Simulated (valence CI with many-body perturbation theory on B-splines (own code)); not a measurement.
Level structure of Md LXXXI

Computed by relativistic CI+MBPT: three valence electrons over a frozen Dirac-Fock core [Ar], radial functions for each j: 9 s, 9 p, 10 d, 8 f, 5 g, 3 h, 1 i, with the one-electron correlation potential Σ1 (screened to all orders), the two-electron term Σ2, the three-electron term Σ3, Breit, model QED; selected single and double excitations, second order for the rest (own B-spline code, finite nucleus).

No measured spectrum was set against this ion. As an estimate, large intervals hold to a few tenths of a per cent, small ones and those within an open d or f shell to about a per cent. The list stops below the first excitations out of the core. Only levels of the ground parity were solved; by the run's estimate the other parity begins above the list, which can be wrong where configurations are misplaced.

Levels 1 to 6 of 6, with energies above the lowest level, (3d3/2^3) J=3/2. "Leading %" is the weight of the configuration and term that name the level; weights of strongly mixed levels are sums over their largest components and can fall short. In the jj column 3d3/2^4 stands for four electrons in 3d with j = 3/2. Lifetimes count E1, E2, E3, M1 and M2 decay at the calculated energies, and are blank where another channel may lead or the interval is too uncertain; long ones can be off by a factor of two.

```tsv
No.	Configuration	Term	J	E (eV)	Leading %	Lifetime	Leading jj	Second component
1	3d3	2D	3/2	0.00	44		3d3/2^3 (100 %)	37 % 3d3 4F
2	3d3	4F	5/2	304.40	77	3.29 ns	3d3/2^2 3d5/2 (100 %)	20 % 3d3 2D
3	3d3	4P	3/2	313.21	38	4.23 ns	3d3/2^2 3d5/2 (100 %)	35 % 3d3 4F
4	3d3	2H	9/2	316.12	51		3d3/2^2 3d5/2 (100 %)	40 % 3d3 2G
5	3d3	2G	7/2	318.60	51	6.34 μs	3d3/2^2 3d5/2 (100 %)	26 % 3d3 2F
6	3d3	4P	1/2	321.12	55	11.6 ns	3d3/2^2 3d5/2 (100 %)	45 % 3d3 2P
```

The ionisation energy to 3d2 3F_2 of the next ion comes out as 11133 eV (NIST: 11130 ± 150 eV (theoretical)). All 6 levels together are meant to be complete up to 354.35 eV.

Timing: the calculation behind this took 25 s of wall time on one thread of Arm Neoverse V2. The host was shared with other jobs.
